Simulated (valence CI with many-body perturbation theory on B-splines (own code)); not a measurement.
E1 line list for Rf²²⁺

Calculated by configuration interaction combined with many-body perturbation theory (CI+MBPT): four valence electrons over a frozen Dirac-Fock core [Xe] 4f14 5d10, radial functions for each j: 7 s, 7 p, 7 d, 7 f, 4 g, 2 h, with the one-electron correlation potential Σ1, the two-electron term Σ2, the three-electron term Σ3, Breit, model QED; selected CI, second order for the rest, scaled by the run's own slope (own B-spline code, finite nucleus).

No measured spectrum was set against this ion. As an estimate, terms of the open shell hold to a few per cent of their energy, and close levels can change places; configurations with another count of f electrons can be misplaced by thousands of cm⁻¹. The start configuration was taken from a lighter ion of the sequence.

Lines 1 to 50 of 532 in falling wavelength, among levels below 363050 cm⁻¹, chosen from the strongest by gf and those to the six lowest levels. Wavelengths and rates use the calculated energies, so an error of 2000 cm⁻¹ moves a line at 1810 Å by 3.6 % and its rate by three times that or more. Electric multipoles are in the length gauge, E1 and E2 with the static RPA response of the core. Weak lines are less certain than strong ones. Lines between different terms over intervals too small for the method are left out, as are lines whose strength nearly cancels. Where a level lies close to another of its J and parity, the split of strength between their lines is uncertain. The highest levels of a list are the least certain.

Levels are named by their leading jj configuration (3d3/2^4 stands for four electrons in 3d with j = 3/2), which in mixed levels can hold well under half, so a name can repeat and another be missing. Letters in brackets count levels of one name in rising energy.

```
λ vac (Å)                           Upper                       Lower   A (s⁻¹)  S (a.u.)
     1810                (5f5/2^3 6s) J=5      (5f5/2 5f7/2 6s^2) J=4  2.57e+04  8.29e-04
     1602                (5f5/2^3 6s) J=5      (5f5/2 5f7/2 6s^2) J=5  1.86e+04  4.16e-04
     1441       (5f5/2^2 5f7/2^2) J=4 [b]  (5f5/2 5f7/2^2 6s) J=4 [g]  1.38e+05  1.83e-03
     1439       (5f5/2^2 5f7/2^2) J=3 [f]        (5f7/2^3 6s) J=4 [b]  2.86e+05  2.95e-03
     1429       (5f5/2^2 5f7/2^2) J=6 [b]        (5f7/2^3 6s) J=5 [b]  1.02e+05  1.91e-03
     1319       (5f5/2^2 5f7/2^2) J=8 [a]  (5f5/2 5f7/2^2 6s) J=8 [c]  7.58e+04  1.46e-03
     1284  (5f5/2 5f7/2 6s 6p1/2) J=4 [a]      (5f7/2 6s^2 6p1/2) J=3  1.65e+05  1.55e-03
     1270       (5f5/2^2 5f7/2^2) J=5 [c]  (5f5/2 5f7/2^2 6s) J=5 [e]  1.37e+05  1.52e-03
     1242       (5f5/2^2 5f7/2^2) J=6 [b]            (5f7/2^3 6s) J=6  1.07e+05  1.32e-03
     1226       (5f5/2^2 5f7/2^2) J=4 [b]  (5f5/2 5f7/2^2 6s) J=4 [f]  1.57e+05  1.29e-03
     1211       (5f5/2^2 5f7/2^2) J=8 [b]            (5f7/2^3 6s) J=7  1.70e+05  2.53e-03
     1177      (5f5/2 5f7/2^2 6s) J=7 [a]          (5f7/2^2 6s^2) J=6  3.57e+05  4.31e-03
     1176      (5f5/2^2 5f7/2 6s) J=5 [a]      (5f5/2 5f7/2 6s^2) J=4  1.54e+05  1.36e-03
     1170      (5f5/2^2 5f7/2 6s) J=5 [d]          (5f7/2^2 6s^2) J=6  1.47e+05  1.28e-03
     1147      (5f5/2^2 5f7/2 6s) J=6 [a]      (5f5/2 5f7/2 6s^2) J=5  2.12e+04  2.05e-04
     1142                (5f5/2^3 6s) J=4          (5f5/2^2 6s^2) J=4  7.63e+04  5.04e-04
     1140         (5f5/2 5f7/2^3) J=3 [b]  (5f5/2 5f7/2^2 6s) J=2 [e]  4.04e+05  2.06e-03
     1137             (5f5/2^3 5f7/2) J=8  (5f5/2 5f7/2^2 6s) J=8 [a]  1.97e+05  2.43e-03
     1120      (5f5/2^2 6s 6p1/2) J=2 [a]      (5f5/2 6s^2 6p1/2) J=3  3.57e+05  1.24e-03
     1102       (5f5/2^2 5f7/2^2) J=4 [c]  (5f5/2 5f7/2^2 6s) J=5 [e]  3.95e+05  2.35e-03
     1090      (5f5/2^2 6s 6p1/2) J=3 [a]      (5f5/2 6s^2 6p1/2) J=2  3.90e+05  1.75e-03
     1087      (5f5/2 5f7/2^2 6s) J=3 [b]          (5f7/2^2 6s^2) J=2  2.60e+05  1.15e-03
     1074       (5f5/2^2 5f7/2^2) J=6 [a]  (5f5/2 5f7/2^2 6s) J=5 [b]  1.35e+05  1.07e-03
     1068      (5f5/2^2 5f7/2 6s) J=4 [a]      (5f5/2 5f7/2 6s^2) J=3  1.58e+05  8.56e-04
     1067      (5f5/2^2 5f7/2 6s) J=4 [a]      (5f5/2 5f7/2 6s^2) J=4  3.58e+04  1.93e-04
     1045         (5f5/2^3 5f7/2) J=3 [a]  (5f5/2^2 5f7/2 6s) J=3 [d]  7.36e+05  2.90e-03
     1042       (5f5/2^2 5f7/2^2) J=5 [d]            (5f7/2^3 6s) J=6  2.14e+05  1.31e-03
     1039       (5f5/2^2 5f7/2^2) J=2 [d]  (5f5/2 5f7/2^2 6s) J=2 [d]  4.25e+05  1.18e-03
     1035       (5f5/2^2 5f7/2^2) J=4 [d]  (5f5/2 5f7/2^2 6s) J=3 [e]  5.84e+05  2.87e-03
     1027           (5f5/2^2 5f7/2^2) J=9  (5f5/2 5f7/2^2 6s) J=8 [b]  2.95e+05  3.00e-03
     1024                (5f5/2^3 6s) J=5          (5f5/2^2 6s^2) J=4  3.52e+04  2.05e-04
     1022       (5f5/2^2 5f7/2^2) J=8 [b]  (5f5/2 5f7/2^2 6s) J=8 [b]  3.53e+05  3.16e-03
     1013      (5f5/2^2 5f7/2 6s) J=5 [b]      (5f5/2 5f7/2 6s^2) J=4  1.22e+05  6.91e-04
     1009      (5f5/2 5f7/2^2 6s) J=6 [b]          (5f7/2^2 6s^2) J=6  2.25e+05  1.49e-03
     1008                (5f5/2^3 6s) J=1          (5f5/2^2 6s^2) J=2  9.77e+05  1.48e-03
     1007         (5f5/2^3 5f7/2) J=4 [c]  (5f5/2 5f7/2^2 6s) J=5 [c]  3.06e+05  1.39e-03
     1007       (5f5/2^2 5f7/2^2) J=4 [c]  (5f5/2 5f7/2^2 6s) J=4 [e]  2.33e+05  1.06e-03
     1006  (5f5/2 5f7/2 6s 6p1/2) J=4 [c]      (5f7/2 6s^2 6p1/2) J=4  3.51e+05  1.59e-03
     1004         (5f5/2 5f7/2^3) J=6 [a]        (5f7/2^3 6s) J=5 [b]  1.55e+05  1.01e-03
    983.7       (5f5/2^2 5f7/2^2) J=2 [f]        (5f7/2^3 6s) J=2 [b]  9.37e+05  2.20e-03
    976.5      (5f5/2^2 5f7/2 6s) J=1 [a]          (5f5/2^2 6s^2) J=0  1.29e+05  1.78e-04
    975.8             (5f5/2 5f7/2^3) J=8            (5f7/2^3 6s) J=7  1.53e+05  1.19e-03
    972.4  (5f5/2 5f7/2 6s 6p1/2) J=4 [d]      (5f7/2 6s^2 6p1/2) J=4  6.04e+05  2.47e-03
    970.2       (5f5/2^2 5f7/2^2) J=8 [a]  (5f5/2 5f7/2^2 6s) J=7 [b]  1.42e+05  1.09e-03
    969.3      (5f5/2^2 6s 6p1/2) J=3 [a]      (5f5/2 6s^2 6p1/2) J=3  9.30e+05  2.93e-03
    967.0           (5f5/2^2 5f7/2^2) J=9      (5f5/2 5f7/2^2 6s) J=9  3.31e+05  2.80e-03
    966.6            (5f5/2^3 6s) J=2 [a]          (5f5/2^2 6s^2) J=2  6.90e+05  1.54e-03
    966.6         (5f5/2^3 5f7/2) J=4 [a]  (5f5/2^2 5f7/2 6s) J=3 [b]  2.65e+05  1.06e-03
    965.6      (5f5/2^2 6s 6p1/2) J=2 [b]      (5f5/2 6s^2 6p1/2) J=2  1.73e+06  3.83e-03
    962.2       (5f5/2^2 5f7/2^2) J=8 [b]      (5f5/2 5f7/2^2 6s) J=9  2.14e+05  1.60e-03
```

Time and hardware: the calculation behind this took 6.7 min of wall time on one thread of Intel Xeon at 2.3 GHz. The host was shared, so the time is rough.
